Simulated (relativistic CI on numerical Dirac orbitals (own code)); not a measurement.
Radial Dirac CI calculation of Th I: levels, rates and radial parameters.

Command:

```sh
python run_levels.py task.json out
```

Input:

```
atom Th  Z=90  charge=0  electrons=90
nucleus A=232  rms_radius_fm=5.7848
hamiltonian dirac-coulomb  breit=on  qed=on  c_scale=1
orbitals kli  potential=per-configuration
slater_scale 0.85
correlation p86
mixing on
configurations
  [Rn] 6d2 7s2
  [Rn] 6d3 7s
  [Rn] 5f 6d 7s2
  [Rn] 6d 7s2 7p
  [Rn] 6d2 7s 7p
  [Rn] 5f 6d 7s 7p
  [Rn] 6d4
  [Rn] 5f 7s2 7p
  [Rn] 7s2 7p2
  [Rn] 5f2 7s2
  [Rn] 6d2 7p2
  [Rn] 5f 6d2 7s
  [Rn] 6d3 7p
  [Rn] 6d2 7s 7d
  [Rn] 6d 6f 7s2
  [Rn] 5f 6d3
  [Rn] 6d 7s2 8p
  [Rn] 6d 7s 7p2
  [Rn] 5f2 6d2
  [Rn] 6d 7s2 8s
  [Rn] 5f 6d2 7p
  [Rn] 5f 7s2 7d
  [Rn] 6d 7s2 9s
  [Rn] 6f 7s2 7p
  [Rn] 5f 6d 6f 7s
  [Rn] 7s2 8s2
  [Rn] 6d2 7s 8s
  [Rn] 6d3 8s
  [Rn] 6d 7s 7p 8s
  [Rn] 5f 6d2 8s
  [Rn] 6d2 7d2
  [Rn] 5f 6f 7s2
  [Rn] 5f 6d 7s 7d
  [Rn] 6d 7s2 8d
  [Rn] 6d 7s2 9p
  [Rn] 5f 7s2 8s
  [Rn] 6d 7s2 7d
  [Rn] 7s2 7d 8s
  [Rn] 5g 6d 7s2
  [Rn] 6d3 7d
end
```

Hardware: one thread of Intel Xeon 6975P-C, on a shared host. Rates were computed among at most 200 levels.

Question: How large is the problem, and how long does it take?

Answer: 3865 determinants at the lowest M give 3865 levels; 455 SCF iterations in all; about 6.8 s of CPU and 0.23 GiB at the peak.
